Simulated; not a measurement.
Ta V, 69 electrons, occupied as [Xe] 4f14 5d1.

All-electron calculation, Dirac Kohn-Sham, PBE, spin-unpolarised, spherical densities, point nucleus; open shells fill j = l - 1/2 first. Program: a radial shooting solver on a logarithmic mesh with Libxc functionals.

Energy parts (eV):
part                       energy
total                  -425120.79
kinetic                 477354.39
electron-nucleus      -1057523.48
Hartree                 163651.45
exchange-correlation     -8603.15

Orbitals (lengths in bohr, moments of r in powers of bohr; r(max) is where P^2 peaks):
1s1/2: occ. 2; eigenvalue (eV) -67321.91; r(max) 0.01167; <r> 0.01866; <r^4> 6.202e-07; small-component weight 7.56e-02
2s1/2: occ. 2; eigenvalue (eV) -11593.81; r(max) 0.06704; <r> 0.07833; <r^4> 0.00009334; small-component weight 1.71e-02
2p1/2: occ. 2; eigenvalue (eV) -11080.74; r(max) 0.04993; <r> 0.06487; <r^4> 0.00005640; small-component weight 1.72e-02
2p3/2: occ. 4; eigenvalue (eV) -9810.411; r(max) 0.05666; <r> 0.07271; <r^4> 0.00008123; small-component weight 1.55e-02
3s1/2: occ. 2; eigenvalue (eV) -2688.228; r(max) 0.1889; <r> 0.2043; <r^4> 0.003462; small-component weight 5.61e-03
3p1/2: occ. 2; eigenvalue (eV) -2460.508; r(max) 0.1770; <r> 0.1942; <r^4> 0.003065; small-component weight 5.55e-03
3p3/2: occ. 4; eigenvalue (eV) -2187.011; r(max) 0.1908; <r> 0.2088; <r^4> 0.004017; small-component weight 5.09e-03
3d3/2: occ. 4; eigenvalue (eV) -1803.125; r(max) 0.1497; <r> 0.1829; <r^4> 0.002742; small-component weight 4.97e-03
3d5/2: occ. 6; eigenvalue (eV) -1743.560; r(max) 0.1535; <r> 0.1874; <r^4> 0.002978; small-component weight 4.84e-03
4s1/2: occ. 2; eigenvalue (eV) -581.6204; r(max) 0.4293; <r> 0.4587; <r^4> 0.08221; small-component weight 1.84e-03
4p1/2: occ. 2; eigenvalue (eV) -487.7836; r(max) 0.4295; <r> 0.4645; <r^4> 0.09036; small-component weight 1.75e-03
4p3/2: occ. 4; eigenvalue (eV) -424.8309; r(max) 0.4587; <r> 0.4976; <r^4> 0.1187; small-component weight 1.57e-03
4d3/2: occ. 4; eigenvalue (eV) -270.8020; r(max) 0.4564; <r> 0.5165; <r^4> 0.1554; small-component weight 1.38e-03
4d5/2: occ. 6; eigenvalue (eV) -259.2399; r(max) 0.4657; <r> 0.5280; <r^4> 0.1696; small-component weight 1.33e-03
5s1/2: occ. 2; eigenvalue (eV) -114.5746; r(max) 0.9876; <r> 1.092; <r^4> 2.613; small-component weight 4.05e-04
5p1/2: occ. 2; eigenvalue (eV) -87.0302; r(max) 1.061; <r> 1.198; <r^4> 3.950; small-component weight 3.34e-04
5p3/2: occ. 4; eigenvalue (eV) -77.8834; r(max) 1.143; <r> 1.291; <r^4> 5.322; small-component weight 2.91e-04
4f5/2: occ. 6; eigenvalue (eV) -67.8303; r(max) 0.4388; <r> 0.6296; <r^4> 0.5992; small-component weight 9.16e-04
4f7/2: occ. 8; eigenvalue (eV) -65.8398; r(max) 0.4438; <r> 0.6398; <r^4> 0.6447; small-component weight 8.95e-04
5d3/2: occ. 1; eigenvalue (eV) -41.5971; r(max) 1.437; <r> 1.715; <r^4> 18.35; small-component weight 1.62e-04
5d5/2: occ. 0; eigenvalue (eV) -40.6560; r(max) 1.471; <r> 1.754; <r^4> 19.95; small-component weight 1.55e-04
6s1/2: occ. 0; eigenvalue (eV) -36.7113; r(max) 2.355; <r> 2.531; <r^4> 70.90; small-component weight 9.05e-05
6p1/2: occ. 0; eigenvalue (eV) -29.7152; r(max) 2.667; <r> 2.862; <r^4> 116.7; small-component weight 7.36e-05
6p3/2: occ. 0; eigenvalue (eV) -28.0096; r(max) 2.831; <r> 3.018; <r^4> 143.5; small-component weight 6.82e-05
5f5/2: occ. 0; eigenvalue (eV) -16.8264; r(max) 3.058; <r> 3.479; <r^4> 288.3; small-component weight 4.06e-05

The highest occupied level is 5d3/2 at -41.597 eV. Summed over all electrons, <r^2> = 30.07 bohr^2, which gives a Langevin (diamagnetic) susceptibility term of -23.8 x 10^-6 cm^3/mol.

Timing: the calculation behind this needed 0.2 s of wall time on one thread (processor not recorded).
